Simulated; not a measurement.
The same path of C₂H₆OSi (10 atoms, charge 0, multiplicity 1) was run 3 times with different band settings. Lost on the way: Si4–H10. Made: O3–H10.

These are results of RKS B3LYP-D4/def2-SVP, not measurements.

Relaxed end points:

```xyz
10
Properties=species:S:1:pos:R:3
C -0.771 0.614 -0.982
C -0.332 -0.471 -0.030
O 0.999 -1.034 -0.322
Si 1.010 -0.307 1.209
H -0.030 1.425 -1.053
H -1.730 1.048 -0.655
H -0.911 0.199 -1.996
H -1.082 -1.265 0.111
H 1.145 -1.211 2.378
H 1.786 0.950 1.343
```

```xyz
10
Properties=species:S:1:pos:R:3
C -0.704 0.654 -0.806
C -0.187 -0.382 0.159
O 1.290 -0.597 0.031
Si 0.625 0.079 1.848
H -0.228 1.637 -0.643
H -1.785 0.791 -0.646
H -0.557 0.360 -1.862
H -0.646 -1.368 0.016
H 0.593 -1.353 2.386
H 1.682 0.128 -0.480
```

Common settings: spring 5.0 eV/Å²; optimiser quadratic models (default); start path through a guess of the saddle point; iteration limit 60; end points relaxed.

| run | movable images | climbing image | force threshold |
| --- | --- | --- | --- |
| 1 | 5 | yes | 0.05 eV/Å |
| 2 | 4 | no | 0.05 eV/Å |
| 3 | 5 | yes | 0.2 eV/Å |

What does each run give, and how far can it be trusted?

Run 1: converged after 10 iterations, highest image 2.175 eV above the first end. A vibrational analysis at the climbing image gives one clearly imaginary mode, 1386i cm⁻¹: a first-order saddle point.
Run 2: converged after 10 iterations, highest image 1.859 eV above the first end. Neighbouring images differ by up to 1.3 eV, so the band resolves the path poorly. No image climbed, so the highest image needn't sit at the top of the path.
Run 3: converged after 8 iterations, highest image 2.178 eV above the first end. The threshold of 0.2 eV/Å is loose, so the images may lie well off the minimum-energy path. Another band between the same ends (5 images) ends at a top of the same energy, where a vibrational analysis finds 1 clearly imaginary mode.
The orbitals stay closed-shell, which can raise the energy where a bond breaks towards radicals; this wasn't checked here.

Wall time of the runs: B3LYP-D4/def2-SVP relaxation (2 runs, 10 atoms), 12 to 20 s each; B3LYP-D4/def2-SVP vibrational analysis, 66 s; B3LYP-D4/def2-SVP path search (3 runs, 10 atoms), 64 to 79 s each. They ran on 2 threads of Intel Xeon at 2.6 GHz (Ice Lake). Launch command: `dft run input.yaml --threads 2 --pin off --max-ram 3072MiB --backend cpu --events-out ev --progress --plain --runs-dir out`. This isn't a like-for-like benchmark. The hosts were shared, and the program was a development build.
